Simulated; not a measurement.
Task: Es80+, configuration [Ar] 3d1. All-electron calculation, scalar-relativistic Kohn-Sham, PBE, spin-polarised, spherical densities, finite nucleus; open shells are filled with parallel spins first (spin-orbit coupling, left out, can overturn this in heavy ions); Fermi nuclear charge, rms radius 5.85 fm (estimated from 0.836 A^(1/3) + 0.57 fm). Program: a radial shooting solver on a logarithmic mesh with Libxc functionals. Some entries of the table are withheld. Estimate them.

orbital,occ.,eigenvalue (eV),<r^2> (bohr^2),r(max) (bohr)
1s up,1,-146179.8,0.0002113,0.007065
1s down,1,-146179.7,0.0002113,0.007065
2s up,1,-33768.43,0.003083,0.04285
2s down,1,-33760.89,0.003082,0.04284
2p up,3,-28634.81,0.002859,0.03740
2p down,3,-28628.07,0.002857,0.03739
3s up,1,-13149.81,0.01814,0.1186
3s down,1,-13139.37,0.01816,0.1186
3p up,3,-11693.12,0.01940,0.1217
3p down,3,-11683.19,0.01941,0.1218
3d up,1,-10755.06,(1),0.09817
3d down,0,-10742.38,(2),0.09822
4s up,0,-6847.444,(3),(4)
4s down,0,-6843.526,(5),(6)
4p up,0,-6271.253,0.07065,0.2521
4p down,0,-6267.543,0.07071,0.2522

Result: 
(1) 3d up <r^2> (bohr^2): 0.01556
(2) 3d down <r^2> (bohr^2): 0.01558
(3) 4s up <r^2> (bohr^2): 0.06478
(4) 4s up r(max) (bohr): 0.2409
(5) 4s down <r^2> (bohr^2): 0.06483
(6) 4s down r(max) (bohr): 0.2410

Time and hardware: the run behind this took 0.14 s of wall time on one thread (processor not recorded).
